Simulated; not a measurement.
# Molecular dynamics of C₂H₇NSi₂

The input (input.yaml):

```yaml
crystal:
  periodic: [false, false, false]
  atoms:
    - { symbol: "N", position_ang: [-1.752648, 1.338735, 1.079777] }
    - { symbol: C, position_ang: [-0.926274, 0.216158, 0.784186] }
    - { symbol: C, position_ang: [-1.05081, -1.056582, 0.506184] }
    - { symbol: Si, position_ang: [0.634867, -0.524662, 0.343947] }
    - { symbol: Si, position_ang: [1.668177, -0.17357, -1.618487] }
    - { symbol: H, position_ang: [-2.635744, 1.04198, 1.520029] }
    - { symbol: H, position_ang: [-1.284061, 1.984737, 1.72999] }
    - { symbol: H, position_ang: [-1.832544, -1.792772, 0.447938] }
    - { symbol: H, position_ang: [1.532817, -0.800917, 1.418294] }
    - { symbol: H, position_ang: [2.567846, 0.925796, -1.525433] }
    - { symbol: H, position_ang: [2.423505, -1.318749, -1.999337] }
    - { symbol: H, position_ang: [0.731969, 0.104546, -2.653088] }
basis:
  gaussian: { orbitals: STO-3G }
hamiltonian:
  xc: hf
md:
  timestep: 0.25
  n_steps: 223
  ensemble: nvt_langevin
  temperature: 300.0
  initial_velocities: maxwell_boltzmann
  seed: 334552
  friction: 0.01
scf:
  lower_state_search: "off"
```

Launched with:

```bash
$ dft run input.yaml --threads 1 --pin off --max-ram 2048MiB --backend cpu --events-out ev --progress --plain --runs-dir out
```

It starts from a relaxed structure.

Output, in part (one step line in 4, the closing report, with atoms numbered from 0):

```
md step     0: t =     0.00 fs  T =   275.0 K  F+E_penalty+E_count = -19149.69614927 eV  E_kin = 0.426558 eV  (26 SCF iters)
md step     4: t =     1.00 fs  T =   239.8 K  F+E_penalty+E_count = -19149.63550296 eV  E_kin = 0.372034 eV  (21 SCF iters)
md step     8: t =     2.00 fs  T =   175.9 K  F+E_penalty+E_count = -19149.53909189 eV  E_kin = 0.272797 eV  (22 SCF iters)
md step    12: t =     3.00 fs  T =   142.1 K  F+E_penalty+E_count = -19149.50798402 eV  E_kin = 0.220372 eV  (22 SCF iters)
md step    16: t =     4.00 fs  T =   156.0 K  F+E_penalty+E_count = -19149.54456064 eV  E_kin = 0.241943 eV  (22 SCF iters)
md step    20: t =     5.00 fs  T =   178.9 K  F+E_penalty+E_count = -19149.57034808 eV  E_kin = 0.277437 eV  (22 SCF iters)
md step    24: t =     6.00 fs  T =   149.4 K  F+E_penalty+E_count = -19149.52770758 eV  E_kin = 0.231791 eV  (22 SCF iters)
md step    28: t =     7.00 fs  T =   108.5 K  F+E_penalty+E_count = -19149.47768889 eV  E_kin = 0.168245 eV  (22 SCF iters)
md step    32: t =     8.00 fs  T =   111.1 K  F+E_penalty+E_count = -19149.49775583 eV  E_kin = 0.172368 eV  (22 SCF iters)
md step    36: t =     9.00 fs  T =   147.6 K  F+E_penalty+E_count = -19149.52860338 eV  E_kin = 0.228948 eV  (22 SCF iters)
md step    40: t =    10.00 fs  T =   152.7 K  F+E_penalty+E_count = -19149.51862494 eV  E_kin = 0.236797 eV  (22 SCF iters)
md step    44: t =    11.00 fs  T =   140.6 K  F+E_penalty+E_count = -19149.48808964 eV  E_kin = 0.218068 eV  (22 SCF iters)
md step    48: t =    12.00 fs  T =   145.6 K  F+E_penalty+E_count = -19149.48383381 eV  E_kin = 0.225813 eV  (22 SCF iters)
md step    52: t =    13.00 fs  T =   177.8 K  F+E_penalty+E_count = -19149.50350240 eV  E_kin = 0.275777 eV  (22 SCF iters)
md step    56: t =    14.00 fs  T =   178.6 K  F+E_penalty+E_count = -19149.51646442 eV  E_kin = 0.277069 eV  (22 SCF iters)
md step    60: t =    15.00 fs  T =   174.3 K  F+E_penalty+E_count = -19149.51310608 eV  E_kin = 0.270395 eV  (22 SCF iters)
md step    64: t =    16.00 fs  T =   188.7 K  F+E_penalty+E_count = -19149.53160871 eV  E_kin = 0.292722 eV  (22 SCF iters)
md step    68: t =    17.00 fs  T =   215.5 K  F+E_penalty+E_count = -19149.56670085 eV  E_kin = 0.334325 eV  (22 SCF iters)
md step    72: t =    18.00 fs  T =   201.3 K  F+E_penalty+E_count = -19149.54372105 eV  E_kin = 0.312304 eV  (22 SCF iters)
md step    76: t =    19.00 fs  T =   161.1 K  F+E_penalty+E_count = -19149.46797793 eV  E_kin = 0.249841 eV  (22 SCF iters)
md step    80: t =    20.00 fs  T =   130.1 K  F+E_penalty+E_count = -19149.42056237 eV  E_kin = 0.201868 eV  (22 SCF iters)
md step    84: t =    21.00 fs  T =   156.2 K  F+E_penalty+E_count = -19149.44573736 eV  E_kin = 0.242329 eV  (22 SCF iters)
md step    88: t =    22.00 fs  T =   207.7 K  F+E_penalty+E_count = -19149.50362821 eV  E_kin = 0.322148 eV  (22 SCF iters)
md step    92: t =    23.00 fs  T =   213.3 K  F+E_penalty+E_count = -19149.52565172 eV  E_kin = 0.330853 eV  (22 SCF iters)
md step    96: t =    24.00 fs  T =   200.5 K  F+E_penalty+E_count = -19149.51314873 eV  E_kin = 0.311037 eV  (22 SCF iters)
md step   100: t =    25.00 fs  T =   215.9 K  F+E_penalty+E_count = -19149.51591870 eV  E_kin = 0.334945 eV  (21 SCF iters)
md step   104: t =    26.00 fs  T =   203.8 K  F+E_penalty+E_count = -19149.53228951 eV  E_kin = 0.316146 eV  (22 SCF iters)
md step   108: t =    27.00 fs  T =   179.0 K  F+E_penalty+E_count = -19149.53149461 eV  E_kin = 0.277628 eV  (22 SCF iters)
md step   112: t =    28.00 fs  T =   154.7 K  F+E_penalty+E_count = -19149.52094621 eV  E_kin = 0.239915 eV  (22 SCF iters)
md step   116: t =    29.00 fs  T =   164.7 K  F+E_penalty+E_count = -19149.51494190 eV  E_kin = 0.255494 eV  (22 SCF iters)
md step   120: t =    30.00 fs  T =   183.3 K  F+E_penalty+E_count = -19149.51644490 eV  E_kin = 0.284317 eV  (22 SCF iters)
md step   124: t =    31.00 fs  T =   185.3 K  F+E_penalty+E_count = -19149.51005883 eV  E_kin = 0.287392 eV  (22 SCF iters)
md step   128: t =    32.00 fs  T =   170.9 K  F+E_penalty+E_count = -19149.50673261 eV  E_kin = 0.265163 eV  (22 SCF iters)
md step   132: t =    33.00 fs  T =   181.2 K  F+E_penalty+E_count = -19149.51945611 eV  E_kin = 0.281077 eV  (22 SCF iters)
md step   136: t =    34.00 fs  T =   182.2 K  F+E_penalty+E_count = -19149.55981518 eV  E_kin = 0.282588 eV  (22 SCF iters)
md step   140: t =    35.00 fs  T =   192.1 K  F+E_penalty+E_count = -19149.58510368 eV  E_kin = 0.298028 eV  (22 SCF iters)
md step   144: t =    36.00 fs  T =   170.8 K  F+E_penalty+E_count = -19149.56000461 eV  E_kin = 0.264941 eV  (22 SCF iters)
md step   148: t =    37.00 fs  T =   147.3 K  F+E_penalty+E_count = -19149.51585672 eV  E_kin = 0.228427 eV  (22 SCF iters)
md step   152: t =    38.00 fs  T =   163.0 K  F+E_penalty+E_count = -19149.50997490 eV  E_kin = 0.252857 eV  (22 SCF iters)
md step   156: t =    39.00 fs  T =   199.4 K  F+E_penalty+E_count = -19149.54081393 eV  E_kin = 0.309239 eV  (22 SCF iters)
md step   160: t =    40.00 fs  T =   217.5 K  F+E_penalty+E_count = -19149.56316291 eV  E_kin = 0.337425 eV  (22 SCF iters)
md step   164: t =    41.00 fs  T =   203.4 K  F+E_penalty+E_count = -19149.53648683 eV  E_kin = 0.315444 eV  (21 SCF iters)
md step   168: t =    42.00 fs  T =   174.5 K  F+E_penalty+E_count = -19149.48722083 eV  E_kin = 0.270654 eV  (21 SCF iters)
md step   172: t =    43.00 fs  T =   174.9 K  F+E_penalty+E_count = -19149.45895661 eV  E_kin = 0.271282 eV  (21 SCF iters)
md step   176: t =    44.00 fs  T =   197.5 K  F+E_penalty+E_count = -19149.44962503 eV  E_kin = 0.306338 eV  (21 SCF iters)
md step   180: t =    45.00 fs  T =   171.2 K  F+E_penalty+E_count = -19149.42126728 eV  E_kin = 0.265525 eV  (22 SCF iters)
md step   184: t =    46.00 fs  T =   163.1 K  F+E_penalty+E_count = -19149.40557835 eV  E_kin = 0.252973 eV  (22 SCF iters)
md step   188: t =    47.00 fs  T =   167.0 K  F+E_penalty+E_count = -19149.42645323 eV  E_kin = 0.259091 eV  (22 SCF iters)
md step   192: t =    48.00 fs  T =   199.9 K  F+E_penalty+E_count = -19149.46876140 eV  E_kin = 0.310082 eV  (22 SCF iters)
md step   196: t =    49.00 fs  T =   251.2 K  F+E_penalty+E_count = -19149.50554791 eV  E_kin = 0.389565 eV  (22 SCF iters)
md step   200: t =    50.00 fs  T =   281.1 K  F+E_penalty+E_count = -19149.53027951 eV  E_kin = 0.436013 eV  (22 SCF iters)
md step   204: t =    51.00 fs  T =   296.0 K  F+E_penalty+E_count = -19149.55288687 eV  E_kin = 0.459150 eV  (22 SCF iters)
md step   208: t =    52.00 fs  T =   299.6 K  F+E_penalty+E_count = -19149.56407185 eV  E_kin = 0.464686 eV  (22 SCF iters)
md step   212: t =    53.00 fs  T =   310.6 K  F+E_penalty+E_count = -19149.54567465 eV  E_kin = 0.481785 eV  (22 SCF iters)
md step   216: t =    54.00 fs  T =   268.2 K  F+E_penalty+E_count = -19149.50002785 eV  E_kin = 0.416035 eV  (22 SCF iters)
md step   220: t =    55.00 fs  T =   236.2 K  F+E_penalty+E_count = -19149.46033516 eV  E_kin = 0.366347 eV  (22 SCF iters)
md step   223: t =    55.75 fs  T =   244.9 K  F+E_penalty+E_count = -19149.45249211 eV  E_kin = 0.379798 eV  (22 SCF iters)
Total energy: -19149.45249211 eV, -703.7293991199 hartree
Atom 0 at    -1.653469     1.296597     1.105435 Å, force     0.927254    -1.417943    -0.038197 eV/Å
Atom 1 at    -0.744623     0.183550     0.827520 Å, force    -1.164708    -1.112506     0.264164 eV/Å
Atom 2 at    -0.786776    -1.150610     0.717454 Å, force    -0.807215     1.422281     0.534368 eV/Å
Atom 3 at     0.809099    -0.477242     0.313871 Å, force     0.629013    -0.333056    -1.179313 eV/Å
Atom 4 at     1.603322    -0.119943    -1.774293 Å, force     0.814071    -1.176644     0.395828 eV/Å
Atom 5 at    -2.414192     0.916208     1.702300 Å, force     0.147718     0.473308    -0.005256 eV/Å
Atom 6 at    -1.121606     1.988096     1.665056 Å, force    -0.402581    -0.012432     0.054668 eV/Å
Atom 7 at    -1.537664    -1.951033     0.879090 Å, force     1.016037     0.977230    -0.352998 eV/Å
Atom 8 at     1.925039    -0.591135     1.182276 Å, force    -0.112503     0.012667     0.604705 eV/Å
Atom 9 at     2.895553     0.524940    -1.641960 Å, force    -0.766065    -0.131362    -0.299242 eV/Å
Atom 10 at     1.798805    -1.334060    -2.547559 Å, force    -0.068291     0.626992     0.534062 eV/Å
Atom 11 at     0.671012     0.651734    -2.475453 Å, force    -0.212731     0.671464    -0.512788 eV/Å
Dipole moment:     0.153971    -0.013983     0.283294 e Å
```

All steps were run. The mean temperature of the second half is 32 % below the set value. A run of 0.056 ps of so small a system gives no equilibrium averages. Limits of this set-up: minimal basis.

The same pairs are bonded in the first frame and the last. Pairs count as bonded within 1.25 times the sum of covalent radii (0.12 Å more for H–H).

Last frame:

```xyz
12
Properties=species:S:1:pos:R:3
N -1.653 1.297 1.105
C -0.745 0.184 0.828
C -0.787 -1.151 0.718
Si 0.809 -0.477 0.314
Si 1.603 -0.120 -1.774
H -2.414 0.916 1.702
H -1.122 1.988 1.665
H -1.538 -1.951 0.879
H 1.925 -0.591 1.182
H 2.896 0.525 -1.642
H 1.799 -1.334 -2.548
H 0.671 0.652 -2.475
```

The run took 9.4 min on 1 thread of Intel(R) Xeon(R) Processor @ 2.50GHz (Skylake/Cascade Lake), on a shared host, peak memory 0.097 GiB.
